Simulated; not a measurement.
Task: These are the eigenvalues of the occupied orbitals of an atom or ion with whole-number occupations (eV). Calculated with a radial shooting solver on a logarithmic mesh with Libxc functionals: Dirac Kohn-Sham, exchange-only PBE, spin-unpolarised, spherical densities, finite nucleus; Fermi nuclear charge, rms radius of each element as measured or else 0.836 A^(1/3) + 0.57 fm.

1s1/2: -150498.2
2s1/2: -30105.08
2p1/2: -29219.98
2p3/2: -22732.90
3s1/2: -8582.385
3p1/2: -8166.688
3p3/2: -6628.023
3d3/2: -5976.698
3d5/2: -5685.362
4s1/2: -3016.947
4p1/2: -2821.195
4p3/2: -2392.545
4d3/2: -2084.691
4d5/2: -2008.572
4f5/2: -1604.945
4f7/2: -1583.062
5s1/2: -1382.836
5p1/2: -1296.362
5p3/2: -1160.639
5d3/2: -1027.310

Which element is it, and in what charge state? The configuration may be excited. Open shells, if any, fill j = l - 1/2 first.

Result: Z = 102, nobelium, charge +33: No33+ in [Xe] 4f14 5d1. The list shows which subshells hold electrons but not how many an open one holds; the 1s level, -5530.7 hartree, gives Z - s = 105.2 by -(Z - s)^2/2, which with screening and relativity narrows Z to a few neighbours, and the depths of the outer levels then fix element, charge and occupations together.

The run behind this took 0.15 s of wall time on one thread (processor not recorded).
